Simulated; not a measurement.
Abridged output of a molecular run:

```
Functional definition: HF
1538 factors; integrals over basis functions are off by at most 8.7e-4 eV
mean field evaluation 1: about -22870.5408 eV, gradient 3.7e1 eV
mean field evaluation 2: about -22870.9197 eV, gradient 3.7e1 eV
mean field evaluation 4: about -22874.4267 eV, gradient 4.6e0 eV
mean field evaluation 8: about -22874.5044 eV, gradient 3.5e-1 eV
mean field evaluation 16: about -22874.5052 eV, gradient 1.3e-6 eV
mean field -22874.50517124 eV, -840.6225601465 hartree, gradient 1.3e-6 eV, S^2 0.000000; 0 other end points of the search recorded, 0 dependent functions left out
13 core orbitals not correlated: weight in the atoms' cores, before any rotation towards them, 1.000 or more for the frozen orbitals, at most 0.000 for the correlated occupied ones
reference -22874.50517124 eV, -840.6225601465 hartree; 15, 15 occupied and 233, 233 virtual orbitals, 1538 factors
second order -23.90027148 eV of doubles, -0.00000000 eV of singles
cycle   1  -24.30347549 eV  change   -4.0e-1 eV  update   1.1e-1
cycle   2  -24.94012456 eV  change   -6.4e-1 eV  update   3.4e-2
cycle   3  -25.07933775 eV  change   -1.4e-1 eV  update   1.7e-2
cycle   4  -25.06729601 eV  change    1.2e-2 eV  update   4.5e-3
cycle   5  -25.06558189 eV  change    1.7e-3 eV  update   2.4e-3
cycle   6  -25.06620832 eV  change   -6.3e-4 eV  update   8.1e-4
cycle   7  -25.06577357 eV  change    4.3e-4 eV  update   3.7e-4
cycle   8  -25.06570559 eV  change    6.8e-5 eV  update   1.2e-4
cycle   9  -25.06576016 eV  change   -5.5e-5 eV  update   5.5e-5
cycle  10  -25.06575744 eV  change    2.7e-6 eV  update   2.0e-5
perturbative correction -1.13795544 eV, -0.0418190909 hartree
Total energy: -22900.70888412 eV, -841.5855288333 hartree
```

Its atoms:

Cartesian coordinates in Å:
```
C 0.913 0.691 -0.921
C 0.238 -0.287 -0.006
O 0.577 -1.573 -0.394
Si -1.347 0.110 0.885
S 0.509 0.075 1.850
H 1.997 0.558 -0.882
H 0.675 1.718 -0.646
H 0.581 0.512 -1.947
H 0.186 -2.206 0.216
H -2.039 1.407 0.694
H -2.289 -1.005 1.149
```

Question: Which basis set was used?
A. cc-pV(Q+d)Z
B. def2-TZVPP
C. def2-QZVPP
D. def2-SVPD

Answer: B. It gives 261 functions.

Question: Write the keys of the input that set method, charge and spin (a neutral closed shell needs none for the last two).

Answer: 
```yaml
correlation: {method: ccsd_t}
```

Wall-clock times of runs on this molecule (11 atoms): CCSD(T)/def2-SVP single point, 4 s; CCSD(T)/def2-TZVPP single point, 2.2 min. They ran on 4 threads of Arm Neoverse V2. The hosts were shared with other jobs. The program was a development build.
